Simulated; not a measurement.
Consider the substitution at a C–Ga bond: `C[C](=O)[GaH2]` + `O[SiH](F)F` → `CC(=O)O[SiH](F)F` + `[GaH3]`.

Computed with an electronic-structure code on PBE0-D4/def2-TZVP structures; ΔE is electronic, products minus reactants. CBS: MP2 limit from def2 TZ/QZ plus the TZ coupled-cluster correction, frozen cores. Functionals use def2-TZVPP. For Ga outer-core shells are correlated without core-valence functions, which leaves a few kJ/mol of doubt a bond. Scalar relativity is left out up to krypton. One conformer a species, not always the lowest.

| level | ΔE (kcal/mol) |
| --- | --- |
| PBE-D4 | -5.6 |
| PBE | -5.2 |
| r2SCAN | -7.7 |
| PBE0 | -7.5 |
| CAM-B3LYP | -8.3 |
| RPA@PBE/def2-TZVPP | -7.0 |
| SCS-MP2/def2-TZVPP | -6.9 |
| CCSD/CBS(def2) | -5.7 |

Question: What does CCSD(T)/CBS give? (An estimate is asked.)

Answer: the program gave: -5.2 kcal/mol. The listed levels differ from it by -0.4, 0.0, -2.5, -2.3, -3.1, -1.8, -1.7, -0.5 kcal/mol.

Question: What do rigid-rotor, harmonic-oscillator terms from PBE0-D4/def2-TZVP frequencies (298.15 K, 1 bar) make of the CCSD(T)/CBS value? (Best estimate.)

Answer: Computed: ΔZPE = -1.1 kcal/mol, ΔH = -6.4 kcal/mol, ΔS = -37 J/(mol·K), ΔG = -3.7 kcal/mol.

Largest T1 diagnostic among the species: 0.017.

From PBE to PBE0 (25 % exact exchange), in def2-TZVPP and without D4, ΔE moves by −2.4 kcal/mol. At CCSD(T), def2-SVP lies −6.8 kcal/mol from the extrapolated value and def2-TZVPP −1.6 kcal/mol.

CCSD(T)/CBS has its own doubt, a few kJ/mol and more with outer-core shells, so smaller differences from it don't rank the levels.

Wall-clock times of runs on species here (4 to 11 atoms): PBE-D4/def2-TZVPP single point (4 runs), 0.8 to 7.5 s each on 2 threads, plus one NVIDIA H100 GPU for one of the runs; PBE0-D4/def2-TZVP vibrational analysis (4 runs), 14 s to 2.6 min each on 2 threads, plus one NVIDIA H100 GPU for one of the runs. They ran on AMD EPYC 7R13 or Arm Neoverse V2 (where recorded). Some hosts and some GPUs were shared, and the program was a development build.
